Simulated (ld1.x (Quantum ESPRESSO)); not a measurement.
**Pseudopotential generation for tantalum (Ta): TM, BLYP, fully relativistic.**

- Element: Ta
- Generator: ld1.x (Quantum ESPRESSO) 7.5
- Type: norm-conserving Troullier–Martins (Kleinman–Bylander form)
- Functional: BLYP
- Relativity: fully relativistic
- Frozen core: [Xe] 4f14
- Valence charge: 5
- Reference configuration: 5d3 6s0 6p0 (charge +2)
- Partial waves: 6s (bound, empty): rc 2.55 bohr; 6p (bound, empty): rc 3.10 bohr; 5f channel at 0.35 Ry: rc 2.45 bohr; 5d (bound): rc 2.75 bohr
- Local potential: the d channel
- Core correction: a·sin(br)/r model core inside 1.90 bohr

Open shells are filled in proportion to 2j + 1 (rel_dist='average').

All-electron outer shells of the reference configuration (BLYP, scalar-relativistic, ld1.x):

```tsv
shell	level (eV)	outermost node (bohr)	outermost maximum (bohr)
4f	-40.14	–	0.44
6s	-18.60	1.31	2.58
5d	-18.30	0.65	1.56
6p	-12.70	1.56	3.23
```

Q: Estimate the cutoffs (Ry, on a coarse ladder) from which the occupation-weighted sum of valence levels, in a spherical-Bessel basis at the reference potential, stays within 10 and 1 mRy of its value at 400 Ry.

A: 21 Ry and 30 Ry.

Q: Does the potential have ghost states?

A: Ghost states, extra bound levels that the all-electron valence spectrum of the same l lacks: s at -45.6 eV, p3/2 at -14.1 eV, p1/2 at -7.2 eV. A true bound ghost makes a file unfit for plane-wave use. The logarithmic derivative shows an extra or strongly shifted pseudo pole above the reference energy (p1/2 near -0.54 Ry).

Its largest configuration-test error is -92 meV (5d2 6s0 6p0). 2 of 7 tests not solved or not reliable. Not counted: 5d2 6s2 6p1 (pseudo-atom not self-consistent, printed error -116 eV); 5d3 6s1 6p1 (solver errors, printed error +1.5 eV).

The calculation behind this needed 4.1 s on one thread (processor not recorded).
